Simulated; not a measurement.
# One reagent, a row of partners

Four-centre ligand exchange: CH₆OSi ([CH3][SiH2][OH]) meets different reagents, and the same bond of it breaks. Each row is one chosen step, not always the lowest open to these reactants.

Gas-phase electronic energies, without zero-point energy, by CCSD(T) at an estimated basis limit (MP2 extrapolated from triple and quadruple zeta, plus CCSD(T) − MP2 in triple zeta); the program, def2-TZVPP and QZVPP, frozen cores, on PBE0-D4/def2-TZVP structures. Extrapolation: Hartree–Fock as exp(−7.88 √X), correlation as X^−2.97. All energies, in kcal/mol, count from the separated reactants, without counterpoise correction; the start and end structures are the complexes reached by relaxing down from the saddle, and deeper ones may exist. Brackets give SMILES, or, where every atom is bracketed, only which atoms are joined. Steps whose reference was doubtful or whose search ended elsewhere are left out.

| reactants | products | broken | formed | start structure | saddle | end structure | saddle by PBE-D4/TZ |
| --- | --- | --- | --- | --- | --- | --- | --- |
| CH₆OSi ([CH3][SiH2][OH]) + HF | CH₅FSi ([CH3][SiH2][F]) + H₂O | F–H, O–Si | F–Si, H–O | -8.82 | 19.98 | -14.77 | 13.04 |
| CH₆OSi ([CH3][SiH2][OH]) + HCl | CH₅ClSi ([CH3][SiH2][Cl]) + H₂O | Cl–H, O–Si | Cl–Si, H–O | -5.66 | ? | -6.33 | 14.69 |
| CH₆OSi ([CH3][SiH2][OH]) + NH₃ | CH₇NSi ([CH3][SiH2][NH2]) + H₂O | H–N, O–Si | H–O, N–Si | -2.19 | 33.37 | 4.23 | 25.27 |
| CH₆OSi ([CH3][SiH2][OH]) + AsH₃ | CH₇AsSi ([CH3][SiH2][AsH2]) + H₂O | As–H, O–Si | As–Si, H–O | -2.37 | 45.83 | 11.22 | 36.78 |

Question: What is the height of the saddle for CH₆OSi ([CH3][SiH2][OH]) + HCl? (Judge from chemistry; the value comes from the calculation.)

Answer: By the calculation: 20.20 kcal/mol relative to the separated reactants, between the members at 19.98 and 33.37; above its start structure the barrier is 20.20 − (-5.66) ≈ 25.86 kcal/mol.

Question: How do the PBE-D4 saddles lie against the coupled-cluster estimate?

Answer: All lower, by 5.51 to 9.05 kcal/mol.

T1 diagnostic: at most 0.012. The filled d shells of As are correlated in sets not built for that, so values that involve them are less sure.

For scale, one of the runs: CCSD(T)/def2-TZVPP, 278 basis functions, launched by `dft run in.yaml --threads 8 --pin off --events-out ev --progress --plain --max-ram 19148MiB`. Hardware: 8 CPU threads of an Arm Neoverse V2, shared host. Wall time 3.1 min; peak host memory 7.8 GiB.
